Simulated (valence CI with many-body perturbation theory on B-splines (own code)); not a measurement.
## Lv LXVIII: magnetic and hyperfine properties of the levels

Calculated by relativistic CI+MBPT: three valence electrons over a frozen Dirac-Fock core [Kr] 4d10, radial functions for each j: 8 s, 8 p, 9 d, 9 f, 6 g, 3 h, 2 i, with the one-electron correlation potential Σ1 (screened to all orders), the two-electron term Σ2, the three-electron term Σ3, Breit, model QED; selected single and double excitations, second order for the rest, scaled by the run's own slope (own B-spline code, finite nucleus).

No measured spectrum was set against this ion. As an estimate, large intervals hold to a few tenths of a per cent, small ones and those within an open d or f shell to about a per cent. Core correlation moves these levels by up to 13000 cm⁻¹, and in measured spectra 5 to 20 % of such shifts remained as error; rates that hang on mixing are uncertain with them. Only levels of the ground parity were solved; by the run's estimate the other parity begins above the list, which can be wrong where configurations are misplaced. The start configuration was taken from a lighter ion of the sequence.

A/g_I is the dipole constant over the nuclear g factor μ/I (μ in nuclear magnetons, uniformly magnetised nucleus), B/Q the quadrupole constant per barn. Both hold the static response of the core; the bare values leave it out. Large factors of s and p1/2 electrons are usually good to 5 to 10 %; those of open d and f shells near neutrality can be off by tens of per cent, and small factors of p3/2, d and f electrons come from cancelling terms and can be off by a factor of two or in sign, in half-filled shells by more. B is blank for J = 1/2, where it vanishes, and for nearly pure S terms. Energies count from the lowest level.

Levels are named by their leading jj configuration (3d3/2^4 stands for four electrons in 3d with j = 3/2), which in mixed levels can hold well under half, so a name can repeat and another be missing. Letters in brackets count levels of one name in rising energy.

| Level | E (cm⁻¹) | g | A/g_I (MHz) | A/g_I bare | B/Q (MHz/b) | B/Q bare |
| --- | --- | --- | --- | --- | --- | --- |
| (4f5/2^3) J=9/2 | 0 | 0.823 | 34200 | 34100 | 2270 | 2050 |
| (4f5/2^3) J=3/2 | 87721 | 0.819 | 34400 | 34200 | -1210 | -1070 |
| (4f5/2^3) J=5/2 | 145880 | 0.819 | 34300 | 34100 | 1370 | 1240 |
| (4f5/2^2 4f7/2) J=11/2 [a] | 416660 | 0.975 | 25400 | 26200 | 11500 | 9830 |
| (4f5/2^2 4f7/2) J=9/2 [a] | 459180 | 0.981 | 25500 | 26500 | -10700 | -9560 |
| (4f5/2^2 4f7/2) J=13/2 | 493210 | 0.983 | 25400 | 26300 | 43200 | 37900 |
| (4f5/2^2 4f7/2) J=5/2 [a] | 495440 | 1.001 | 23600 | 24500 | -23600 | -20900 |
| (4f5/2^2 4f7/2) J=7/2 [a] | 498610 | 0.975 | 25800 | 26700 | -27000 | -23900 |
| (4f5/2^2 4f7/2) J=3/2 [a] | 499040 | 1.218 | 11900 | 14400 | -14600 | -13300 |
| (4f5/2^2 4f7/2) J=15/2 | 531120 | 0.995 | 24900 | 26100 | 73100 | 64100 |
| (4f5/2^2 4f7/2) J=7/2 [b] | 542230 | 1.063 | 20000 | 21200 | 10800 | 9080 |
| (4f5/2^2 4f7/2) J=5/2 [b] | 563000 | 1.064 | 20600 | 22100 | 27900 | 24900 |
| (4f5/2^2 4f7/2) J=1/2 | 563670 | 0.202 | 74300 | 71400 |  |  |
| (4f5/2^2 4f7/2) J=3/2 [b] | 564350 | 1.024 | 23400 | 24700 | 8890 | 8100 |
| (4f5/2^2 4f7/2) J=11/2 [b] | 565940 | 1.022 | 22900 | 24100 | 28200 | 24100 |
| (4f5/2^2 4f7/2) J=9/2 [b] | 605170 | 1.040 | 21700 | 23000 | 33300 | 29000 |
| (4f5/2^2 4f7/2) J=7/2 [c] | 744470 | 1.156 | 15500 | 17700 | 70600 | 62000 |
| (4f5/2 4f7/2^2) J=13/2 [a] | 864320 | 1.058 | 20100 | 21300 | 23800 | 20600 |
| (4f5/2 4f7/2^2) J=9/2 [a] | 912120 | 1.062 | 20700 | 22200 | -17200 | -14900 |
| (4f5/2 4f7/2^2) J=15/2 | 923460 | 1.068 | 20100 | 21500 | 49200 | 42700 |
| (4f5/2 4f7/2^2) J=11/2 [a] | 924560 | 1.097 | 17900 | 19300 | 3280 | 2230 |
| (4f5/2 4f7/2^2) J=7/2 [a] | 928600 | 1.073 | 19300 | 20600 | -26500 | -23300 |
| (4f5/2 4f7/2^2) J=3/2 [a] | 941470 | 1.296 | 5460 | 7910 | -4800 | -3970 |
| (4f5/2 4f7/2^2) J=9/2 [b] | 967470 | 1.115 | 16500 | 17900 | 16100 | 13800 |
| (4f5/2 4f7/2^2) J=5/2 [a] | 968070 | 1.159 | 14600 | 16500 | -29200 | -25800 |
| (4f5/2 4f7/2^2) J=1/2 | 989970 | 0.435 | 58200 | 56000 |  |  |
| (4f5/2 4f7/2^2) J=11/2 [b] | 991230 | 1.065 | 20600 | 22100 | 9410 | 8190 |
| (4f5/2 4f7/2^2) J=13/2 [b] | 993770 | 1.041 | 21800 | 23000 | 35100 | 31200 |
| (4f5/2 4f7/2^2) J=17/2 | 1002800 | 1.047 | 21200 | 22500 | 92200 | 81000 |
| (4f5/2 4f7/2^2) J=3/2 [b] | 1015500 | 0.992 | 24600 | 25600 | 23300 | 20100 |
| (4f5/2 4f7/2^2) J=5/2 [b] | 1029600 | 0.956 | 27600 | 28500 | -2200 | -1550 |
| (4f5/2 4f7/2^2) J=7/2 [b] | 1043700 | 1.228 | 8620 | 10400 | 58500 | 51200 |
| (4f5/2 4f7/2^2) J=9/2 [c] | 1080100 | 1.044 | 22100 | 23500 | 16300 | 14700 |
| (4f5/2 4f7/2^2) J=7/2 [c] | 1115100 | 1.021 | 24000 | 25500 | 18800 | 16600 |
| (4f5/2 4f7/2^2) J=5/2 [c] | 1222900 | 0.924 | 30100 | 31100 | 61400 | 53900 |
| (4f7/2^3) J=15/2 | 1334700 | 1.110 | 16700 | 18000 | 37300 | 32400 |
| (4f7/2^3) J=9/2 | 1378000 | 1.122 | 16300 | 17900 | -19700 | -17000 |
| (4f7/2^3) J=11/2 | 1407400 | 1.123 | 16300 | 17900 | 6310 | 5530 |
| (4f7/2^3) J=3/2 | 1415400 | 1.112 | 16600 | 18000 | -27800 | -24100 |
| (4f7/2^3) J=5/2 | 1503500 | 1.077 | 17900 | 18900 | 46100 | 40000 |

Run time: the run behind this took 79 s of wall time on one thread of Intel Xeon at 2.3 GHz. The host was shared, so the time is rough.
